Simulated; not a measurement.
Harmonic frequencies (cm⁻¹) at PBE0-D4/def2-TZVP from the program: 134, 198, 284, 395, 415, 593, 625, 661, 690, 769, 870, 932, 960, 1001, 1004, 1088, 1233, 1339, 1686, 2270, 2294, 2579, 2660, 3176.

**Question.** Which molecule is it?
A. `BC1=C[SiH2]O1`
B. `B/C=C1\O[SiH2]1`
C. `OB1C=C1[SiH3]`
D. `BO[SiH2]C#C`

**Answer.** B.

Wall-clock times of runs on species here: PBE0-D4/def2-TZVP vibrational analysis (4 runs), 84 s to 3.8 min each. They ran on 2 threads of various AMD EPYC, Arm Neoverse and Intel Xeon processors. Shared hosts; development build.
